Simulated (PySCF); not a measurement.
Isomers of C9H9N, mass 131.073 u with the commonest isotopes. Computed with PBE0-D3(BJ)/def2-SVP geometry optimisation, gas phase in PySCF. One conformer each, none proved a minimum here; rigid rotors.

Question: Order these by rotational constant C, smallest first.
A. `[CH2:1]=[CH:2]/[CH:3]=[CH:4]\[c:5]1[cH:6][cH:7][n:8][cH:9][cH:10]1` with C1–C2–C3–C4 175°, C3–C4–C5–C6 -37°
B. `[CH2:1]=[C:2]=[CH:3][CH2:4][c:5]1[cH:6][cH:7][cH:8][cH:9][n:10]1` with C2–C3–C4–C5 -117°, C3–C4–C5–C6 76°
C. `[CH2:1]=[CH:2][C:3](=[CH2:4])[c:5]1[cH:6][cH:7][n:8][cH:9][cH:10]1` with C1–C2–C3–C4 180°, C2–C3–C5–C6 -90°
D. `[CH:1]#[C:2][C:3]1([C@:4]2([CH:5]=[CH2:6])[CH:7]=[N:8]2)[CH2:9][CH2:10]1` with C2–C3–C4–C5 79°, C3–C4–C5–C6 -8°
E. `[CH2:1]=[C:2]=[C:3]([CH3:4])[c:5]1[cH:6][cH:7][n:8][cH:9][cH:10]1` with C2–C3–C5–C6 0°
F. `[CH2:1]=[C:2]1[CH:3]=[CH:4][C:5]([C@@H:6]([CH3:7])[C:8]#[N:9])=[CH:10]1` with C4–C5–C6–C7 -68°
G. `[N:1]#[C:2][CH2:3][CH2:4][c:5]1[cH:6][cH:7][cH:8][cH:9][cH:10]1` with C2–C3–C4–C5 65°, C3–C4–C5–C6 -88°

Answer: B (618.0 MHz), A (637.5 MHz), E (699.3 MHz), F (736.2 MHz), G (758.2 MHz), C (886.7 MHz), D (1124 MHz).

Question: Order these by dipole moment, smallest first.
A. `[CH2:1]=[C:2]1[CH:3]=[CH:4][C:5]([C@@H:6]([CH3:7])[C:8]#[N:9])=[CH:10]1` with C4–C5–C6–C7 -68°
B. `[CH2:1]=[C:2]=[C:3]([CH3:4])[c:5]1[cH:6][cH:7][n:8][cH:9][cH:10]1` with C2–C3–C5–C6 0°
C. `[CH2:1]=[C:2]=[CH:3][CH2:4][c:5]1[cH:6][cH:7][cH:8][cH:9][n:10]1` with C2–C3–C4–C5 -117°, C3–C4–C5–C6 76°
D. `[CH:1]#[C:2][C:3]1([C@:4]2([CH:5]=[CH2:6])[CH:7]=[N:8]2)[CH2:9][CH2:10]1` with C2–C3–C4–C5 79°, C3–C4–C5–C6 -8°
E. `[CH2:1]=[CH:2]/[CH:3]=[CH:4]\[c:5]1[cH:6][cH:7][n:8][cH:9][cH:10]1` with C1–C2–C3–C4 175°, C3–C4–C5–C6 -37°
F. `[N:1]#[C:2][CH2:3][CH2:4][c:5]1[cH:6][cH:7][cH:8][cH:9][cH:10]1` with C2–C3–C4–C5 65°, C3–C4–C5–C6 -88° (3-phenylpropionitrile)
G. `[CH2:1]=[CH:2][C:3](=[CH2:4])[c:5]1[cH:6][cH:7][n:8][cH:9][cH:10]1` with C1–C2–C3–C4 180°, C2–C3–C5–C6 -90°

Answer: D (1.25 D), C (1.89 D), G (2.30 D), E (2.51 D), B (2.91 D), F (3.62 D), A (4.39 D).

Question: Order these by out-of-plane moment Σ m c² = (Ia + Ib − Ic)/2, smallest first.
A. `[CH2:1]=[C:2]=[C:3]([CH3:4])[c:5]1[cH:6][cH:7][n:8][cH:9][cH:10]1` with C2–C3–C5–C6 0°
B. `[N:1]#[C:2][CH2:3][CH2:4][c:5]1[cH:6][cH:7][cH:8][cH:9][cH:10]1` with C2–C3–C4–C5 65°, C3–C4–C5–C6 -88° (3-phenylpropionitrile)
C. `[CH2:1]=[C:2]=[CH:3][CH2:4][c:5]1[cH:6][cH:7][cH:8][cH:9][n:10]1` with C2–C3–C4–C5 -117°, C3–C4–C5–C6 76°
D. `[CH2:1]=[CH:2][C:3](=[CH2:4])[c:5]1[cH:6][cH:7][n:8][cH:9][cH:10]1` with C1–C2–C3–C4 180°, C2–C3–C5–C6 -90°
E. 1-methylindole (`Cn1ccc2ccccc21`)
F. `[CH2:1]=[CH:2]/[CH:3]=[CH:4]\[c:5]1[cH:6][cH:7][n:8][cH:9][cH:10]1` with C1–C2–C3–C4 175°, C3–C4–C5–C6 -37°
G. `[CH2:1]=[C:2]1[CH:3]=[CH:4][C:5]([C@@H:6]([CH3:7])[C:8]#[N:9])=[CH:10]1` with C4–C5–C6–C7 -68°
H. `[CH:1]#[C:2][C:3]1([C@:4]2([CH:5]=[CH2:6])[CH:7]=[N:8]2)[CH2:9][CH2:10]1` with C2–C3–C4–C5 79°, C3–C4–C5–C6 -8°

Answer: E (1.61 u·Å²), A (3.36 u·Å²), F (17.52 u·Å²), C (22.89 u·Å²), B (43.38 u·Å²), G (66.15 u·Å²), D (83.23 u·Å²), H (117.96 u·Å²).

```
                   SMILES  point group  Ia (u·Å²)  Ib (u·Å²)  Ic (u·Å²)      κ  μa (D)  μb (D)  μc (D)
         C=C=C(C)c1ccncc1           Cs     185.40     544.06     722.74  -0.77    2.84    0.65    0.00
         C=C/C=C\c1ccncc1           C1     148.57     679.28     792.80  -0.92    2.29    0.98    0.23
         C=CC(=C)c1ccncc1           Cs     199.30     537.13     569.97  -0.93    2.28    0.31    0.01
           Cn1ccc2ccccc21            –     190.10     386.46     573.33  -0.52    2.23    1.12    0.00
 C#CC1([C@]2(C=C)C=N2)CC1           C1     307.12     378.60     449.80  -0.19    0.43    0.44    1.08
           C=C=CCc1ccccn1           C1     140.89     722.59     817.71  -0.95    0.42    1.83    0.16
            N#CCCc1ccccc1           C1     196.67     556.67     666.57  -0.83    1.24    3.36    0.50
C=C1C=CC([C@@H](C)C#N)=C1           C1     170.06     648.75     686.50  -0.96    3.17    2.99    0.54
```

Timing: 8 timed runs behind this (PBE0-D3(BJ)/def2-SVP geometry optimisation; inputs of 19 atoms) took 55 s to 3.4 min of wall time each (median 1.9 min), on one thread (processor not recorded).
